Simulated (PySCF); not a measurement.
# MSi for M along the alkali metals

r²SCAN with triple-zeta basis sets in PySCF, for the lowest determinant that a PBE0 search found; no spin–orbit coupling. De refers to high-spin ground-configuration atoms. A positive dipole means M(−)Si(+).

```json
{"M": "Li", "basis": "def2-TZVPP", "state (unpaired electrons)": "quartet (σ ↑, π ↑↑)", "Re (Å)": "2.380", "ωe (cm⁻¹)": "449", "De (eV)": "1.94", "μ (D)": "-6.10"}
{"M": "Na", "basis": "x2c-TZVPPall", "state (unpaired electrons)": "quartet (σ ↑, π ↑↑)", "Re (Å)": "2.704", "ωe (cm⁻¹)": "257", "De (eV)": "1.58", "μ (D)": "-7.31"}
{"M": "K", "basis": "def2-TZVPP", "state (unpaired electrons)": "quartet (σ ↑, π ↑↑)", "Re (Å)": "3.069", "ωe (cm⁻¹)": "203", "De (eV)": "1.74", "μ (D)": "-9.88"}
{"M": "Rb", "basis": "x2c-TZVPPall", "state (unpaired electrons)": "quartet (σ ↑, π ↑↑)", "Re (Å)": "3.174", "ωe (cm⁻¹)": "174", "De (eV)": "1.83", "μ (D)": "-10.12"}
{"M": "Cs", "basis": "x2c-TZVPPall", "state (unpaired electrons)": "quartet (σ ↑, π ↑↑)", "Re (Å)": "3.287", "ωe (cm⁻¹)": "164", "De (eV)": "1.96", "μ (D)": "-10.17"}
{"M": "Fr", "basis": "cc-pVTZ-X2C/cc-pVTZ-DK", "state (unpaired electrons)": "quartet (σ ↑, π ↑↑)", "Re (Å)": "3.346", "ωe (cm⁻¹)": "152", "De (eV)": "1.80", "μ (D)": "-9.85"}
```

The shortest bond is that of LiSi (2.380 Å), the longest that of FrSi (3.346 Å).

The rows differ in basis set, which adds steps of its own.

Down a group the atoms grow and get heavier, so bonds lengthen and wavenumbers fall; this series shows no clear exception.

These are scalar-relativistic numbers at best; spin–orbit coupling would shift them, the dissociation energy most. States were picked by a PBE0 search and need not be the measured ground states.
